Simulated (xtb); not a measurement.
N₂O, triplet, from a rough starting geometry (a higher spin typed on purpose: for a closed-shell molecule this is an excited state).

xtb was given this input:
```
$ xtb mol.xyz --gfn 2 --uhf 2 --opt vtight --json

# file mol.xyz
3

N     -1.11204807    -0.00756422    -0.08774891
N     -0.07579607    -0.00635683    -0.05255496
O      1.14903802    -0.00304840    -0.01145592
```

### Question
Give the dipole moment at the level GFN2-xTB in xtb 6.7.1.

### Answer
0.97 D

### Question
Estimate the total energy at the end of the optimisation that GFN2-xTB returns for this input.

### Answer
-9.6776 Eh
